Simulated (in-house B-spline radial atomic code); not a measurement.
Settings and results of a run for Hs VI (Hs5+). Method: scalar-relativistic (X2C) BLYP, spin-polarised, spherical fractional occupations, Fermi nucleus of rms radius 5.96664 fm. Calculated with a B-spline radial code for spherical atoms.

Command:
```bash
python run_scf.py task.json out
```
Settings (nuclear radius in fm, mass in u):
```
Z                108
configuration    [Rn] 5f14 6d3
hamiltonian      x2c
method           b88,lyp
spin_polarised   True
nucleus          fermi
rms_radius       5.96664
atomic_mass      269.13365
speed_of_light   137.035999084
```

Output (hartree, bohr):
```
 radial grid: 70 intervals, B-splines of order 8, outer radius 33.6842 bohr

 iter        energy (Eh)    residual
    1      -42601.431574    2.72e+00
    2      -42609.145721    4.03e-01
    3      -42612.159496    1.36e-01
    4      -42612.282153    4.80e-02
    5      -42612.293477    1.39e-02
    6      -42612.295435    1.85e-03
    7      -42612.295473    1.19e-03
    8      -42612.295508    1.66e-05
    9      -42612.295508    3.48e-06
   10      -42612.295508    1.02e-07

 total energy                    -42612.29551
 kinetic                           58576.1698
 electron-nucleus                -115782.6211
 Hartree                           15261.3467
 exchange-correlation               -667.1909

 orbital      occ     eigenvalue          <r>       <r^2>       <1/r>       r_max
 1s up      1.000     -6363.7290   0.00946937 0.000135123     209.745    0.004653
 1s down    1.000     -6363.7292   0.00946937 0.000135123     209.745    0.004653
 2s up      1.000     -1272.9995    0.0428555  0.00225733      51.951     0.03655
 2s down    1.000     -1272.9954    0.0428554  0.00225732     51.9512     0.03655
 2p up      3.000      -996.3418    0.0424212  0.00223408     31.1273     0.03228
 2p down    3.000      -996.3381    0.0424211  0.00223408     31.1273     0.03228
 3s up      1.000      -339.0568     0.113787   0.0150077     17.5744      0.1061
 3s down    1.000      -339.0554     0.113787   0.0150077     17.5744      0.1061
 3p up      3.000      -264.5718     0.121367   0.0172388     12.1842      0.1123
 3p down    3.000      -264.5704     0.121367   0.0172387     12.1842      0.1123
 3d up      5.000      -209.7636     0.113125   0.0149556     10.5887     0.09338
 3d down    5.000      -209.7608     0.113125   0.0149556     10.5887     0.09338
 4s up      1.000       -96.1223     0.244662   0.0678165     7.26786      0.2355
 4s down    1.000       -96.1190     0.244663   0.0678169     7.26773      0.2355
 4p up      3.000       -71.8293     0.269683   0.0827961     5.45441      0.2583
 4p down    3.000       -71.8263     0.269682   0.0827946     5.45437      0.2583
 4d up      5.000       -51.2737     0.280827   0.0907126     4.75192      0.2629
 4d down    5.000       -51.2702     0.280823   0.0907091     4.75194      0.2629
 5s up      1.000       -25.3859     0.488106     0.26673     3.26164       0.472
 5s down    1.000       -25.3779     0.488128    0.266756     3.26157       0.472
 5p up      3.000       -17.3366     0.556429    0.347791     2.54047       0.532
 5p down    3.000       -17.3295     0.556458    0.347809     2.54018       0.532
 4f up      7.000       -32.5308     0.268258   0.0831148     4.37226      0.2222
 4f down    7.000       -32.5275      0.26825   0.0831089     4.37235      0.2222
 5d up      5.000       -10.0742     0.637684    0.461183     2.11157      0.5915
 5d down    5.000       -10.0672     0.637432    0.460696     2.11197      0.5916
 6s up      1.000        -5.9100      1.02512     1.17062     1.38198      0.9559
 6s down    1.000        -5.8753      1.02055     1.16008     1.39014      0.9537
 6p up      3.000        -3.8423      1.25925     1.77041     1.04452       1.149
 6p down    3.000        -3.7807      1.25246     1.75283     1.05273       1.143
 5f up      7.000        -3.6627     0.799954    0.750317     1.63029      0.6708
 5f down    7.000        -3.6463     0.795849    0.741459     1.63669      0.6704
 6d up      3.000        -2.1071      1.70263     3.25639    0.744966       1.499
```


One-electron X2C: radii and densities carry no picture-change correction, so inner-shell <1/r> comes out high (for 1s by about 2 % at Z = 33, 5 % at 54, 10 % at 75, 30 % at 118) and <r> low.

The run behind this took 0.18 s of wall time on one thread (processor not recorded).
